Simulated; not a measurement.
The numbers below are computed, except where a source is named.
All-electron atom: the polonium ion Po20+ in [Kr] 4d10 4f14 5s2 5p2 (the NIST ground configuration).

Code: a radial shooting solver on a logarithmic mesh with Libxc functionals. Model: non-relativistic Kohn-Sham, TPSS, spin-polarised, spherical densities, point nucleus; open shells are filled with parallel spins first (spin-orbit coupling, left out, can overturn this in heavy ions); meta-GGA in the generalised Kohn-Sham scheme; relativity is left out, which matters for an element this heavy.

Energy parts (eV):
part                       energy
total                  -558715.46
kinetic                 558611.22
electron-nucleus      -1298700.27
Hartree                 191151.60
exchange-correlation     -9778.01

Orbitals (lengths in bohr, moments of r in powers of bohr; r(max) is where P^2 peaks):
orbital  occ.  eigenvalue (eV)   r(max)      <r>       <r^4>  <1/r>
1s up       1        -83595.21  0.01196  0.01801   4.730e-07  83.46
1s down     1        -83594.77  0.01196  0.01801   4.730e-07  83.46
2s up       1        -14554.58  0.06484  0.07565  0.00007521  19.71
2s down     1        -14554.41  0.06484  0.07564  0.00007521  19.71
2p up       3        -14044.16  0.05026  0.06388  0.00004692  19.74
2p down     3        -14043.82  0.05026  0.06388  0.00004692  19.74
3s up       1        -3854.994   0.1763   0.1897    0.002492  7.695
3s down     1        -3854.777   0.1763   0.1897    0.002492  7.695
3p up       3        -3611.261   0.1655   0.1804    0.002187  7.650
3p down     3        -3610.952   0.1655   0.1804    0.002186  7.650
3d up       5        -3158.376   0.1297   0.1570    0.001429  7.589
3d down     5        -3158.051   0.1297   0.1570    0.001429  7.589
4s up       1        -1221.387   0.3888   0.4105     0.05102  3.427
4s down     1        -1220.863   0.3889   0.4104     0.05087  3.427
4p up       3        -1112.630   0.3867   0.4119     0.05358  3.345
4p down     3        -1112.033   0.3868   0.4117     0.05337  3.346
4d up       5        -911.9560   0.3763   0.4124     0.05856  3.184
4d down     5        -911.2640   0.3763   0.4121     0.05817  3.186
4f up       7        -638.5876   0.3272   0.4082     0.06772  2.918
4f down     7        -637.7616   0.3270   0.4072     0.06667  2.923
5s up       1        -538.2463   0.7952   0.8154      0.7372  1.664
5s down     1        -532.8743   0.7931   0.8147      0.7383  1.668
5p up       2        -495.0637   0.8182   0.8417      0.8483  1.600
5p down     0        -489.7481   0.8165   0.8418      0.8529  1.602

The highest occupied level is 5p up at -495.06 eV. Virial ratio -V/T = 2.00019. The electron density at the nucleus is 4.266e+05 e/bohr^3. The density falls to 0.001 e/bohr^3 at r = 1.76 bohr. Summed over all electrons, <r^2> = 9.899 bohr^2, which gives a Langevin (diamagnetic) susceptibility term of -7.84 x 10^-6 cm^3/mol.

Timing: the run behind this took 0.19 s of wall time on one thread (processor not recorded).
